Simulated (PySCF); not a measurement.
Gas-phase reaction: 6 CH₃I + C₆H₆ → 3 I₂ + 3 C₄H₈ (1-butene)

Method: PySCF energies (xtb for GFN2) plus ideal-gas RRHO corrections (1 bar). † marks an energy on the PBE0/def2-TZVP geometry and frequencies; other levels use their own. MP2 freezes the core. All species are closed-shell singlets. I: scalar-relativistic def2 core potential, no spin-orbit coupling. MP2 isn't extrapolated to the basis-set limit.

| level | ΔH°(298 K), kJ |
|---|---|
| GFN2-xTB | -117 |
| M06-2X/def2-TZVP† | (withheld) |
| MP2/def2-SVP† | (withheld) |
| PBE/def2-TZVP† | (withheld) |
| PBE0/def2-SVP† | 28 |
| PBE0/def2-TZVP | 41 |
| r2SCAN/def2-TZVP† | 54 |
| LDA/def2-TZVP† | (withheld) |
| ωB97M-V/def2-TZVP† | 31 |
| ωB97X-V/def2-TZVP† | 34 |

Q: What belongs in the gaps?

A: 
- M06-2X/def2-TZVP†, ΔH°(298 K), kJ: 25
- MP2/def2-SVP†, ΔH°(298 K), kJ: 44
- PBE/def2-TZVP†, ΔH°(298 K), kJ: 45
- LDA/def2-TZVP†, ΔH°(298 K), kJ: 19
